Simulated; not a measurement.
`BC1=C(C)S1` + `[OH][GaH2]` → `B[O][GaH2]` + `CC1=CS1` at 298.15 K and 1 bar (ligand exchange at a B–C bond).

Isolated molecules relaxed with PBE0-D4/def2-TZVP; ΔE leaves out vibrations. CCSD(T)/CBS is the MP2 limit (def2-TZVPP, def2-QZVPP) plus CCSD(T) − MP2 in def2-TZVPP, frozen cores. For Ga outer-core shells are correlated without core-valence functions, which leaves a few kJ/mol of doubt a bond. Scalar relativity is left out up to krypton.

| species | CCSD(T)/CBS energy (Eh) | H − E (kJ/mol) | S (J/(mol·K)) |
| --- | --- | --- | --- |
| `BC1=C(C)S1` | -539.64554 | 201.6 | 329.9 |
| `[OH][GaH2]` | -2000.92981 | 82.7 | 263.1 |
| `B[O][GaH2]` | -2026.35181 | 117.1 | 314.9 |
| `CC1=CS1` | -514.24663 | 167.6 | 294.9 |

H − E and S are ideal-gas, rigid-rotor, harmonic terms from PBE0-D4/def2-TZVP. 1 Eh = 2625.50 kJ/mol, R = 8.31446 J/(mol·K).

Problem. By hand: ΔE, ΔH, ΔS and ΔG.

Solution. ΔE = (-2026.35181) + (-514.24663) − (-539.64554) − (-2000.92981) = -0.02309 Eh = -60.6 kJ/mol. Δ(H − E) = 117.1 + 167.6 − 201.6 − 82.7 = 0.4, so ΔH = -60.2 kJ/mol. ΔS = 314.9 + 294.9 − 329.9 − 263.1 = 16.8 J/(mol·K). ΔG = -60.2 − 298.15 × (16.8)/1000 = -65.2 kJ/mol.

Problem. By hand: the equilibrium constant, and the temperature at which ΔG would vanish if ΔH and ΔS stayed fixed.

Solution. log₁₀ K = −ΔG/(RT ln 10) = 11.4. ΔH and −TΔS have one sign here, so there is no such temperature.

ΔH outweighs TΔS. A doubt of 5 kJ/mol in ΔE shifts log₁₀ K by 0.9 here. These are equilibria of isolated gas molecules and say nothing of rates. Largest T1 diagnostic: 0.018 (customary marks: 0.02 for closed shells, 0.045 for open ones).

Wall times of runs on species here (5 to 10 atoms): PBE0-D4/def2-TZVPP single point (4 runs), 2.1 to 5.5 s each; MP2/def2-QZVPP single point (3 runs), 17 to 45 s each; PBE0-D4/def2-TZVP relaxation (4 runs), 13 s to 2.3 min each; PBE0-D4/def2-TZVP vibrational analysis (4 runs), 75 s to 3.8 min each. They ran on 2 threads of various Arm Neoverse processors (where recorded). Some hosts were shared with other jobs. The program was a development build.
